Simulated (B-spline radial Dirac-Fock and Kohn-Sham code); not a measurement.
# Atomic SCF run for Am⁺

ΔSCF core binding energies without Breit or QED terms, calculated with a B-spline atomic structure program. Keys: rel is the Hamiltonian (dirac, or spin-free x2c and nr, where L3 and M5 stand for the whole 2p and 3d shells), method is hf or an exchange,correlation pair (spin-unpolarised, also for the hole states), nuc the nuclear model, radius_factor scales its radius, rmax is the box in bohr, h the logarithmic mesh step, order the B-spline order, points the quadrature points per cell, c_factor scales the speed of light, and damp, ndamp, maxit and tol steer the iteration. The run stops when the commutator error falls below 10·tol·max(1, Z/10), or the numerical noise floor, and the energy has settled to about 1e-8 Ha; the virial ratio is −V/T.

Input (task.json):

```json
{"items": [{"Z": 95, "q": 1, "cfg": [[1, 0, 2], [2, 0, 2], [2, 1, 6], [3, 0, 2], [3, 1, 6], [3, 2, 10], [4, 0, 2], [4, 1, 6], [4, 2, 10], [4, 3, 14], [5, 0, 2], [5, 1, 6], [5, 2, 10], [5, 3, 7], [6, 0, 2], [6, 1, 6], [7, 0, 1]], "A": 243, "rrms": 5.9048, "do": "settings", "holes": ["K", "L3", "M5"],
  "settings": [{"rel": "dirac", "method": "hf", "nuc": "fermi", "radius_factor": 1.0, "rmax": 45.0, "h": 0.22, "order": 8, "points": 10, "c_factor": 1.0, "maxit": 60, "damp": 0.5, "ndamp": 3, "tol": 1e-08}]}]}
```

Command: `python xray2_run.py task.json out`

Ground-state iterations:

```
iter   energy (Ha)        error
   1   -30464.06868747  3.09e+00
   2   -30474.42409166  5.39e-01
   3   -30480.83398959  1.33e-01
   4   -30481.41326312  4.29e-02
   5   -30481.48893207  1.92e-02
   6   -30481.49913845  6.36e-03
   7   -30481.50024414  2.07e-03
   8   -30481.50050198  8.40e-04
   9   -30481.50052657  1.03e-04
  10   -30481.50052699  7.06e-06
  11   -30481.50052699  7.99e-07
```

The ground state converged in 11 iterations, with total energy -30481.50053 Ha, virial ratio 1.80389 and highest orbital energy -10.88 eV. ΔSCF binding energies: K (1s) 125804.3 eV, L3 (2p3/2) 18584.6 eV, M5 (3d5/2) 3910.7 eV.
